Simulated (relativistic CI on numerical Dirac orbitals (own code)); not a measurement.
# What each ingredient does to the levels of Rg⁹⁷⁺

Base calculation: Dirac-Coulomb-Breit CI, orbitals from a KLI potential per configuration, model QED (radiative potential, 1s self-energy scaled to tabulated hydrogen-like ionisation energies up to Z = 110 and extrapolated), unscaled Slater integrals.

Configuration list (outside the closed core [Ne]): 3s²3p², 3s²3p3d, 3s3p³, 3s²3d², 3p⁴, 3s3p²3d, 3p²3d², 3s3p3d², 3p³3d, 3s²3d4s, 3s²3p4s, 3s²3d4p, 3s²3p4p, 3s3p3d4s, 3s²3p4d, 3p³4s. Levels of other configurations are missing.

Variants: (1) only the first 3 configurations. Shifts of the energy above 3s²3p² ³P0, in eV, for the lowest level and the first level of each name with at least 55 % of one term (blank where a level changes its place among those of its configuration and J or its character, or is not in the variant):

```
       Level     Base   Δ(1)
  3s²3p² ³P0     0.00   0.00
  3s²3p² ³P1  2834.53  -0.05
  3s²3p² ¹D2  2847.33  +0.59
3s²3p3d ³F°2  3200.37  -1.06
  3s²3p² ³P2  5700.18  +4.94
  3s²3p² ¹S0  5734.56  +6.95
  3s3p³ ³D°3  6010.18  -0.35
  3s3p³ ³P°0  6021.25  +2.21
3s²3p3d ³P°0  6127.23  +1.26
 3s3p²3d ⁵D0  6332.73       
3s²3p3d ³F°4  6585.57  +2.23
3s²3p3d ³D°3  6634.85  +3.40
3s²3p3d ¹P°1  6655.19  +2.98
 3s3p²3d ³G5  6892.66
```

At this charge energies of transitions that change n are usually good to better than 1 %, and those within a shell (Δn = 0) to a few per cent.

Ionisation energy from the two ground configurations alone: base 18848.8 eV.

LS names give the leading component of a level, which can be under half, so a name can repeat, a term be missing and a line seem to break the LS rules.

Of two timed runs behind this, the shorter took 0.07 s of wall time and the longer 0.55 s, on one thread (processor not recorded).
